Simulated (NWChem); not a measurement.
Species: Al2H6O2; SMILES of its parts [OH][AlH2].[OH][AlH2]

```xyz
10

Al     0.0000    -1.4265     0.0000
Al     0.0000     1.4265     0.0000
O      1.2294     0.0000     0.0818
H      2.0088     0.0000    -0.4918
H     -0.2059    -2.1867     1.3793
H      0.2059    -2.1867    -1.3792
O     -1.2294     0.0000    -0.0818
H     -2.0088     0.0000     0.4918
H     -0.2059     2.1867     1.3793
H      0.2059     2.1867    -1.3792
```
Atoms are numbered in this order, from 1.

Level: B3LYP/6-31G* (spherical d) (NWChem), optimised geometry, unscaled harmonic frequencies. B3LYP is NWChem's, with the RPA form of VWN correlation.

### Question
List the harmonic frequencies with IR intensities, and the thermochemistry.

### Answer
```
frequency (cm⁻¹)  IR intensity (km/mol)
----------------  ---------------------
131                                19.3
299                                 0.0
329                               215.4
417                                 0.3
421                                 0.0
461                                 0.0
499                                 0.0
513                                 7.2
517                                 0.0
577                               144.4
628                               359.6
643                                 0.0
659                                 0.0
773                               487.9
775                               488.8
809                                 0.0
927                               437.0
931                                 0.0
1933                              251.7
1938                                0.0
1943                              615.9
1944                                0.0
3810                                0.0
3813                              207.1
```

zero-point energy: 36.7 kcal/mol
thermal correction to the enthalpy at 298.15 K (with zero-point energy): 41.5 kcal/mol
heat capacity Cv: 26.0 cal/(mol K)
entropy at 298.15 K and 1 atm (symmetry number 2): 76.5 cal/(mol K)
dipole moment: 0.00 D

Rigid rotor and harmonic oscillator.
